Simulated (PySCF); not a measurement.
Isomers of C3H6F3NSi, one GFN2-xTB conformer each. Single-point energies are computed at PBE0/pcSseg-1 (PySCF, gas phase, no added dispersion term), electronic only.

```csv
SMILES,GFN2-xTB relative energy (kcal/mol)
FC(F)=C(F)CN[SiH3],40.0
FC(F)(F)C/C=N/[SiH3],26.2
C=C(C(F)F)[Si@H](N)F,0.0
```

Conformers: `[F:1][C:2]([F:3])=[C:4]([F:5])[CH2:6][NH:7][SiH3:8]` with C2–C4–C6–N7 -95°, C4–C6–N7–Si8 -78°; `[F:1][C:2]([F:3])([F:4])[CH2:5]/[CH:6]=[N:7]/[SiH3:8]` with C2–C5–C6–N7 129°; `[CH2:1]=[C:2]([CH:3]([F:4])[F:5])[Si@H:6]([NH2:7])[F:8]` with C1–C2–C3–F4 120°, C1–C2–Si6–N7 111°, C2–Si6–N7–H 50° and -166°.

Question: What does PBE0/pcSseg-1 give for the same structures?

Answer: 
```tsv
SMILES	PBE0/pcSseg-1 E (Eh)	PBE0/pcSseg-1 (kcal/mol)	GFN2-xTB (kcal/mol)	point group
C=C(C(F)F)[Si@H](N)F	-761.11630	0.0	0.0	C1
FC(F)(F)C/C=N/[SiH3]	-761.04496	44.8	26.2	C1
FC(F)=C(F)CN[SiH3]	-761.00109	72.3	40.0	C1
```

Both levels put the same isomer lowest; measured from each level's own lowest isomer, the values differ by up to 32.3 kcal/mol (FC(F)=C(F)CN[SiH3]: 40.0 against 72.3). As drawn, the lowest has an Si–F bond and an Si–C bond, which the highest lacks.

Question: Which frontier levels, dipoles and rotational constants go with these structures?

Answer: 
```tsv
SMILES	HOMO (eV, PBE0/pcSseg-1)	LUMO (eV)	dipole (D)	A, B, C (MHz)
C=C(C(F)F)[Si@H](N)F	-7.77	-0.90	1.02	2451, 1208, 1017
FC(F)(F)C/C=N/[SiH3]	-7.32	-0.96	1.87	4612, 654.1, 651.7
FC(F)=C(F)CN[SiH3]	-7.01	0.21	1.28	3218, 868.7, 762.7
```

Timing: 3 timed runs behind this (PBE0/pcSseg-1 NMR shielding; inputs of 14 atoms) took 44 to 49 s of wall time each, on one thread of Arm Neoverse N1. The hosts were shared with other jobs.
